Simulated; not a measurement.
C3H5ClOSi, SMILES `O[SiH](Cl)C1=CC1`, relaxed with RKS PBE-D4/def2-SVP from a rough embedded geometry. The force threshold is 0.03 eV/Å; the program also tests the step.

The species carries charge 0 and has multiplicity 1.

Start:

```xyz
11

O    -1.835    0.079   -1.752
Si   -0.305    0.429   -1.234
Cl    0.786   -0.931   -2.250
C     0.112    0.156    0.364
C    -0.291   -0.067    1.632
C     1.125   -0.089    1.360
H    -2.024   -0.845   -1.800
H     0.114    1.807   -1.716
H    -1.008   -0.200    2.395
H     1.714    0.741    1.662
H     1.612   -1.080    1.340
```

By how much does the energy fall, and how many steps does the optimiser take? (An estimate is asked.)

Computed: 88.30 kJ/mol, in 9 steps, 1 of them rejected.

Which bonds change most? (An estimate is asked.)

Computed: Si2–C4 from 1.674 to 1.842 Å; C4–C6 from 1.441 to 1.536 Å; Si2–Cl3 from 2.018 to 2.089 Å; C5–C6 from 1.441 to 1.492 Å.

Give the relaxed structure. (An estimate is asked.)

The program gave:
```xyz
11

O    -1.863    0.200   -1.805
Si   -0.249    0.364   -1.411
Cl    0.932   -1.026   -2.428
C     0.081    0.077    0.378
C    -0.305   -0.182    1.613
C     1.173   -0.055    1.452
H    -2.282   -0.628   -1.511
H     0.139    1.734   -1.854
H    -1.132   -0.382    2.304
H     1.693    0.859    1.805
H     1.812   -0.962    1.458
```
